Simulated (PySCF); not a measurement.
Gas-phase reaction: Ga2H6 + 3 C4H6 (cyclic) + 2 F ⇌ 2 GaF + 3 C4H8 (isobutene)

Computed with PySCF and rigid-rotor harmonic-oscillator thermochemistry at 1 bar. † marks an energy on the PBE0/def2-TZVP geometry and frequencies; other levels use their own. 6-31G* has spherical d functions here. Open shells (unrestricted): F (multiplicity 2, electronic degeneracy 6); the rest are closed-shell singlets. Spin-orbit splitting is ignored; it lowers the true energy and changes the entropy of F. B3LYP is the form with VWN-RPA correlation. Ga: all electrons, no relativistic terms. Ga2H6: computed as isolated molecules; such fragments, hydroxides, amides, oligomers or adducts are transient or little studied in the gas. The harmonic model lacks anharmonicity and excited electronic states, which grow with temperature; levels with a mode under 35 cm⁻¹ are left out. Internal rotation in C4H8 (isobutene) is treated as a harmonic vibration of one conformer, which makes the entropy rough.

| level | ΔE electronic, kJ | ΔH°(298 K), kJ | ΔS°(298 K), J/K | ΔG°(2500 K), kJ |
|---|---|---|---|---|
| B3LYP/6-31G* | -1452 | -1383 | -81 | -1119 |
| M06-2X/def2-TZVP† | -1398 | -1337 | -78 | -1091 |
| PBE/def2-TZVP† | -1400 | -1339 | -78 | -1093 |
| PBE0/def2-SVP† | -1315 | -1253 | -78 | -1007 |
| r2SCAN/def2-TZVP† | -1360 | -1298 | -78 | -1053 |
| ωB97X-V/def2-TZVP† | -1350 | -1289 | -78 | -1043 |
ΔH° is lowest at B3LYP/6-31G* and highest at PBE0/def2-SVP†. No reference value is set beside these.
